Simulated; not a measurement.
Reactions of CH₃FIIn (`[CH3][In]([F])[I]`).

Gas-phase electronic energies from the program, PBE0-D4/def2-TZVP geometries. CBS: MP2 limit from def2 TZ/QZ plus the TZ coupled-cluster correction, frozen cores. Functionals use def2-TZVPP. Elements past krypton have def2 core potentials. For Hf, I, In, Se outer-core shells are correlated without core-valence functions, which leaves a few kJ/mol of doubt a bond. Scalar relativity is left out up to krypton. Each species was taken in one conformer, which may not be the lowest.

| reaction | PBE-D4 (kJ/mol) | CCSD/CBS(def2) (kJ/mol) | B2PLYP (kJ/mol) | MP2/CBS(def2) (kJ/mol) |
| --- | --- | --- | --- | --- |
| `[CH3][In]([F])[I]` + `OC[SeH]` → `[F][InH][I]` + `CC(O)[SeH]` | 35 | 32 | 36 | 37 |
| `[CH3][In]([F])[I]` + `c1ccccc1` → `[CH3][In]([F])[c]1ccccc1` + HI | 154 | 163 | 161 | 160 |
| `[CH3][In]([F])[I]` + `C[S][Hf]([OH])([F])[Cl]` → `C[O][Hf]([F])([Cl])[S]C` + `[F][InH][I]` | 75 | 82 | 76 | 92 |
| `[CH3][In]([F])[I]` + `CCB(O)O` → `CCB(O)OC` + `[F][InH][I]` | 89 | 93 | 91 | 106 |

Task: Give the CCSD(T)/CBS values in the same order. (Best estimate.)

Result: Computed: 33, 158, 83, 95 kJ/mol.

Largest T1 diagnostic: 0.015, for `C[S][Hf]([OH])([F])[Cl]`.

Wall times of runs on species here: PBE0-D4/def2-TZVP vibrational analysis (5 runs), 3.6 s to 4.5 min each. They ran on 2 to 4 threads of Arm Neoverse V2 or Intel Xeon at 2.5 GHz (where recorded). Some shared hosts; development build.
